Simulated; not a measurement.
`[NH2][V](=[O])([F])[Cl]` + `C=C(F)Cl` → `[O]=[V]([F])([F])[Cl]` + `C=C(N)Cl` at 400 K and 1 bar (formal exchange of groups at a V–N bond).

Program: an electronic-structure code. Geometries: PBE0-D4/def2-TZVP. ΔE: electronic, gas phase. CCSD(T)/CBS adds triple-zeta CCSD(T) − MP2 to the extrapolated MP2 energy (def2 sets, frozen cores). For V outer-core shells are correlated without core-valence functions, which leaves a few kJ/mol of doubt a bond. Scalar relativity is left out up to krypton. Each species was taken in one conformer, which may not be the lowest.

```
                  species  CCSD(T)/CBS energy (Eh)  H − E (kJ/mol)  S (J/(mol·K))
`[NH2][V](=[O])([F])[Cl]`              -1634.26730           118.0          369.4
               `C=C(F)Cl`               -636.83922           112.5          301.9
  `[O]=[V]([F])([F])[Cl]`              -1678.16404            53.1          353.8
               `C=C(N)Cl`               -592.96731           180.8          315.2
```

H − E and S are ideal-gas, rigid-rotor, harmonic terms from PBE0-D4/def2-TZVP, for one conformer and one mirror image of each species. 1 Eh = 2625.50 kJ/mol, R = 8.31446 J/(mol·K).

Q: By hand: ΔE, ΔH, ΔS and ΔG.

A: ΔE = (-1678.16404) + (-592.96731) − (-1634.26730) − (-636.83922) = -0.02483 Eh = -65.2 kJ/mol. Δ(H − E) = 53.1 + 180.8 − 118.0 − 112.5 = 3.4, so ΔH = -61.8 kJ/mol. ΔS = 353.8 + 315.2 − 369.4 − 301.9 = -2.3 J/(mol·K). ΔG = -61.8 − 400 × (-2.3)/1000 = -60.9 kJ/mol.

Q: By hand: the equilibrium constant, and the temperature at which ΔG would vanish if ΔH and ΔS stayed fixed.

A: log₁₀ K = −ΔG/(RT ln 10) = 8.0. ΔG = 0 at ΔH/ΔS = 26870 K, far beyond where these terms or the molecules hold.

The number of gas molecules stays the same, so ΔS is small and ΔH decides. A doubt of 5 kJ/mol in ΔE shifts log₁₀ K by 0.7 here. Other conformers and mirror images would add mixing entropy, several J/(mol·K) or more a flexible species. These are equilibria of isolated gas molecules and say nothing of rates. Largest T1 diagnostic: 0.032 (customary marks: 0.02 for closed shells, 0.045 for open ones).

Wall-clock times of runs on species here (5 to 8 atoms): PBE0-D4/def2-TZVP relaxation (4 runs), 5 to 56 s each; PBE0-D4/def2-TZVP vibrational analysis (4 runs), 16 s to 4.2 min each. They ran on 2 to 4 threads of AMD EPYC 7571 or Arm Neoverse V1 (where recorded). Some hosts were shared with other jobs. The program was a development build.
